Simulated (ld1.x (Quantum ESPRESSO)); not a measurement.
**PBEsol PAW dataset for antimony (Sb), scalar-relativistic all-electron reference.**

* Element: antimony
* Generator: ld1.x (Quantum ESPRESSO) 7.5
* Type: PAW
* Functional: PBEsol
* Relativity: scalar-relativistic
* Frozen core: [Kr] 4d10
* Valence charge: 5
* Reference configuration: 5s1.5 5p3.5
* Partial waves: 5s (bound): rcut 1.40, rcutus 1.50 bohr; 5s channel at 0.75 Ry: rcut 1.40, rcutus 1.50 bohr; 5p (bound): rcut 2.40, rcutus 2.65 bohr; 5p channel at 3.85 Ry: rcut 2.40, rcutus 2.65 bohr
* Local potential: all-electron potential smoothed inside 1.40 bohr (lloc = -2)
* Core correction: a·sin(br)/r model core inside 1.15 bohr
* Augmentation charge: BESSEL, radius 1.10 bohr

All-electron outer shells of the reference configuration (PBEsol, scalar-relativistic, ld1.x):

```csv
shell,level (eV),outermost node (bohr),outermost maximum (bohr)
4p,-102.37,0.39,0.76
4d,-34.16,0.38,0.84
5s,-13.28,0.95,1.88
5p,-5.14,1.04,2.32
```

(1) Does this generation succeed?

Answers

(1) No. ld1.x (Quantum ESPRESSO) 7.5 stopped with "new_paw_hamiltonian: negative rho": the spherical valence density built from the smooth waves and the augmentation charge turned negative at some radius.

Timing: the run behind this lasted 0.2 s of wall time on one thread (processor not recorded).
